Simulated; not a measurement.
A set of 12 reactions (ligand exchange), with CCSD(T)/CBS values in kJ/mol:

```csv
reaction,ΔE
`[F][Al]([F])[SeH]` + `CC(C)N` → `CC(C)[NH][Al]([F])[F]` + H₂Se,29.0
`C#CC[SiH3]` + `O[SiH2]N[SiH3]` → `[SiH3]N[SiH2]O[SiH3]` + `C#CC`,-110.5
`O[SiH](O)C[SiH2]Cl` + `O[SiH](F)F` → `O[SiH](O)O[SiH](F)F` + `C[SiH2]Cl`,-116.2
`OB(Cl)Cl` + `O=C/C=C\O` → `O[B-]1(Cl)OC=CC=[O+]1` + HCl,-45.5
`[CH3][AlH][O][SiH2][GaH2]` + `N=CO` → `O/C=[N]/[GaH2]` + `[CH3][AlH][O][SiH3]`,-34.8
`C[S][GeH]([CH3])[Cl]` + H–F → `[CH3][GeH]([F])[Cl]` + CH₃SH,-16.3
`O[SiH](Cl)[S][GeH2][Cl]` + `N[SiH](O)Cl` → `O[Si@@H](Cl)N[Si@@H](O)Cl` + `[SH][GeH2][Cl]`,-6.9
`C#CB(F)F` + H–F → `FB(F)F` + `C#C`,-95.3
`C=C(N)[SiH2][SiH3]` + `O[Si]O` → `O[Si]O[SiH3]` + `C=C(N)[SiH3]`,-94.2
`COB(N)Br` + H₂S → `COB(N)S` + HBr,30.8
`[CH3][AlH][SnH2][OH]` + HCl → `[OH][SnH2][Cl]` + `[CH3][AlH2]`,-50.3
`O=CB[SiH3]` + `CN[SiH2]F` → `CN([SiH3])[SiH2]F` + `BC=O`,-60.9
```

Program: an electronic-structure code. Geometries: PBE0-D4/def2-TZVP. ΔE: electronic, gas phase. CBS: MP2 limit from def2 TZ/QZ plus the TZ coupled-cluster correction, frozen cores. This one scheme is used for every species. Double bonds are as drawn, so ΔE can hold a change between cis and trans. DFT in def2-TZVPP. B3LYP here is the variant with VWN-RPA as its local correlation; programs differ in this. def2 core potentials past Kr. For Br, Ga, Ge, Se, Sn outer-core shells are correlated without core-valence functions, which leaves a few kJ/mol of doubt a bond. Scalar relativity is left out up to krypton. One conformer a species, not always the lowest.

(1) Give the mean, mean absolute and largest difference (level minus CCSD(T)/CBS, kJ/mol) for: r2SCAN-D4, B3LYP-D4, ωB97X-V, B2PLYP, PBE, r2SCAN, PBE0, HF/def2-TZVPP, MP2/def2-TZVPP, SCS-MP2/def2-TZVPP, HF/def2-QZVPP, SCS-MP2/def2-QZVPP, HF/CBS(def2), CCSD/CBS(def2). (Best estimate.)

The largest T1 diagnostic in the set is 0.021, for `BC=O` (customary mark 0.02).

CCSD(T)/CBS is a level of theory with its own doubt, and the functionals carry their triple-zeta basis error, so these figures describe this set and don't rank the functionals.

## Answers

(1) Computed: 
| level | mean | mean absolute | largest |
| --- | --- | --- | --- |
| r2SCAN-D4 | 0.3 | 4.0 | -10.7 |
| B3LYP-D4 | -1.8 | 3.6 | -8.4 |
| ωB97X-V | -2.1 | 3.6 | -14.6 |
| B2PLYP | -3.5 | 5.6 | -15.2 |
| PBE | 9.9 | 12.4 | 25.2 |
| r2SCAN | 0.3 | 4.6 | -13.2 |
| PBE0 | 5.9 | 7.8 | 17.5 |
| HF/def2-TZVPP | -15.5 | 16.9 | -32.1 |
| MP2/def2-TZVPP | -1.9 | 3.8 | -12.7 |
| SCS-MP2/def2-TZVPP | -5.3 | 6.3 | -13.9 |
| HF/def2-QZVPP | -16.9 | 18.2 | -34.8 |
| SCS-MP2/def2-QZVPP | -4.8 | 6.0 | -14.0 |
| HF/CBS(def2) | -17.0 | 18.3 | -35.2 |
| CCSD/CBS(def2) | -1.9 | 2.3 | -4.6 |

Wall-clock times of runs on species here (2 to 15 atoms): PBE0-D4/def2-TZVPP single point (46 runs), 0.15 to 6 s each on 2 to 8 threads, plus one NVIDIA H100 GPU for 8 of the runs; wB97X-V/def2-TZVPP single point (46 runs), 0.4 to 14 s each on 2 to 8 threads, plus one NVIDIA H100 GPU for 8 of the runs; CCSD(T)/def2-QZVPP single point (15 runs), 0.75 s to 9.2 min each on 2 to 4 threads, plus one NVIDIA H100 GPU for 4 of the runs; PBE0-D4/def2-TZVP vibrational analysis (37 runs), 1.2 s to 3.7 min each on 2 to 8 threads, plus one NVIDIA H100 GPU for 3 of the runs. They ran on various AMD EPYC, Arm Neoverse and Intel Xeon processors (where recorded). Some hosts and some GPUs were shared with other jobs. The program was a development build.
